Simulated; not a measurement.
Results at the PBE0-D4/def2-TZVP geometry: HOMO–LUMO gap (ωB97M-V/def2-TZVPP) 13.59 eV; HOMO–LUMO gap (B3LYP/def2-TZVPP) 8.59 eV; HOMO energy (B3LYP/def2-TZVPP) -8.99 eV.

Each molecule was computed in one conformer, which needn't be the lowest.

(1) Which molecule gave them?
A. `C[Se][GeH2][BH][InH2]`
B. `CN(C)B[SiH3]`
C. `N#CCOCF`
D. `C=C(F)C(=N)O`

## Answers

(1) C. The others give `C=C(F)C(=N)O`: 10.89, 6.00, -7.54; `CN(C)B[SiH3]`: 11.22, 6.72, -7.44; `C[Se][GeH2][BH][InH2]`: 7.97, 3.67, -6.55.

B3LYP here is the variant with VWN-RPA as its local correlation; programs differ in this.

Wall time of a run on species here: PBE0-D4/def2-TZVP vibrational analysis, 2.7 min. It ran on one NVIDIA H100 GPU, with 2 threads of AMD EPYC 7R13. Shared host and GPU; development build.
